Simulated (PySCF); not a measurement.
C11H12.
InChI=1S/C11H12/c1-4-5-6-7-8-9-10-11(2)3/h4,7-8,11H,1H2,2-3H3/b8-7+

Computed with PySCF, PBE0-D3(BJ)/def2-SVP geometry optimisation, gas phase.

Take the most abundant isotopes and a rigid rotor. 

Task: Give the principal moments of inertia and the rotational constants in GHz.

Result: Ia = 99.50, Ib = 1971.41, Ic = 2041.98 u·Å²; 505379 MHz·u·Å²/I gives 5079, 256.4 and 247.5 MHz, that is A = 5.0792, B = 0.2564, C = 0.2475 GHz.

Task: Classify the top.

Result: A near-prolate asymmetric top: κ = (2 × 256.4 − 5079 − 247.5)/(5079 − 247.5) = -1.00.

Task: What does the inertial defect say?

Result: Not planar: Δ = Ic − Ia − Ib = -28.93 u·Å². For a rigid frame Δ = −2 Σ m c², so Σ m c² = 14.47 u·Å² lies off the ab plane: 6.78 from hydrogen and 7.69 from heavier atoms. The atom farthest from that plane is 1.58 Å away.

Task: Give the other two planar moments, Paa and Pbb, and the rms extents of the mass along the axes.

Result: Paa = Σ m a² = (Ib + Ic − Ia)/2 = 1956.94 and Pbb = Σ m b² = (Ia + Ic − Ib)/2 = 85.03 u·Å². With the mass M = 144.09 u, the rms extents √(P/M) along a, b and c are 3.69, 0.77, 0.32 Å.

Task: Give the coordinates in the principal-axis frame, origin at the centre of mass.

Result: The sense of each axis is arbitrary; atoms in the order of the calculation.
| atom | mass (u) | a (Å) | b (Å) | c (Å) |
| --- | --- | --- | --- | --- |
| C1 | 12.000 | 5.723 | 0.829 | -0.071 |
| C2 | 12.000 | 5.017 | -0.290 | 0.167 |
| C3 | 12.000 | 3.604 | -0.381 | 0.117 |
| C4 | 12.000 | 2.387 | -0.479 | 0.082 |
| C5 | 12.000 | 0.984 | -0.616 | 0.044 |
| C6 | 12.000 | 0.132 | 0.409 | -0.211 |
| C7 | 12.000 | -1.276 | 0.279 | -0.250 |
| C8 | 12.000 | -2.490 | 0.199 | -0.296 |
| C9 | 12.000 | -3.948 | 0.093 | -0.325 |
| C10 | 12.000 | -4.597 | 1.189 | 0.525 |
| C11 | 12.000 | -4.410 | -1.303 | 0.099 |
| H12 | 1.008 | 6.814 | 0.820 | -0.012 |
| H13 | 1.008 | 5.232 | 1.770 | -0.327 |
| H14 | 1.008 | 5.550 | -1.214 | 0.422 |
| H15 | 1.008 | 0.572 | -1.613 | 0.234 |
| H16 | 1.008 | 0.548 | 1.405 | -0.400 |
| H17 | 1.008 | -4.259 | 0.251 | -1.375 |
| H18 | 1.008 | -4.282 | 2.190 | 0.194 |
| H19 | 1.008 | -4.314 | 1.076 | 1.583 |
| H20 | 1.008 | -5.693 | 1.129 | 0.453 |
| H21 | 1.008 | -5.505 | -1.385 | 0.018 |
| H22 | 1.008 | -3.957 | -2.082 | -0.531 |
| H23 | 1.008 | -4.127 | -1.503 | 1.144 |

Task: Predict some low-J microwave lines.

Result: The dipole components are |μa| = 0.90 D, |μb| = 0.11 D, |μc| = 0.01 D. The squared components, which scale the intensities, stand as 1.00 : 0.01 : 0.00 (a : b : c). Some lines, for components of 0.1 D or more:

| type | branch | J(Ka,Kc) | MHz | lower level (cm⁻¹) |
| --- | --- | --- | --- | --- |
| a | R | 1(0,1) ← 0(0,0) | 504 | 0.000 |
| a | R | 2(1,2) ← 1(1,1) | 999 | 0.178 |
| a | R | 2(0,2) ← 1(0,1) | 1008 | 0.017 |
| a | R | 2(1,1) ← 1(1,0) | 1017 | 0.178 |
| a | R | 3(1,3) ← 2(1,2) | 1498 | 0.211 |
| a | R | 3(0,3) ← 2(0,2) | 1511 | 0.050 |
| a | R | 3(2,2) ← 2(2,1) | 1512 | 0.695 |
| a | R | 3(2,1) ← 2(2,0) | 1512 | 0.695 |
| a | R | 3(1,2) ← 2(1,1) | 1525 | 0.212 |
| b | Q | 1(1,0) ← 1(0,1) | 4832 | 0.017 |
| b | Q | 2(1,1) ← 2(0,2) | 4841 | 0.050 |
| b | R | 1(1,1) ← 0(0,0) | 5327 | 0.000 |
| b | R | 2(1,2) ← 1(0,1) | 5822 | 0.017 |
| b | R | 3(1,3) ← 2(0,2) | 6312 | 0.050 |
| b | Q | 3(2,1) ← 3(1,2) | 14455 | 0.263 |
| b | Q | 2(2,0) ← 2(1,1) | 14469 | 0.212 |
| b | Q | 2(2,1) ← 2(1,2) | 14495 | 0.211 |
| b | Q | 3(2,2) ← 3(1,3) | 14508 | 0.261 |
| b | R | 2(2,0) ← 1(1,1) | 15494 | 0.178 |
| b | R | 3(2,2) ← 2(1,1) | 15980 | 0.212 |
| b | R | 3(2,1) ← 2(1,2) | 16007 | 0.211 |
| b | Q | 3(3,0) ← 3(2,1) | 24136 | 0.745 |
| b | R | 3(3,1) ← 2(2,0) | 25648 | 0.695 |
| b | R | 3(3,0) ← 2(2,1) | 25648 | 0.695 |

Task: Estimate the classical rotational partition function at 10 K, 25 K and 298.15 K.

Result: Point group C1, symmetry number σ = 1; q = (√π/σ)·√((kT/h)³/(ABC)), k/h = 20836.6 MHz/K: 9390 at 10 K, 37100 at 25 K, 1530000 at 298.15 K.

No PBE0-D3(BJ)/def2-SVP frequencies stand behind this structure, so it isn't proved a minimum. No vibrational averaging or centrifugal distortion is included, and the geometry carries the error of its method. A rigid rotor knows nothing of internal rotation, which can split or shift real lines.

Run time: the PBE0-D3(BJ)/def2-SVP geometry optimisation behind this (23 atoms in its input) took 4.7 min of wall time on 2 threads of Intel Xeon at 2.5 GHz, with a peak memory of 1.1 GiB. The host was shared with other jobs, which can slow a run.
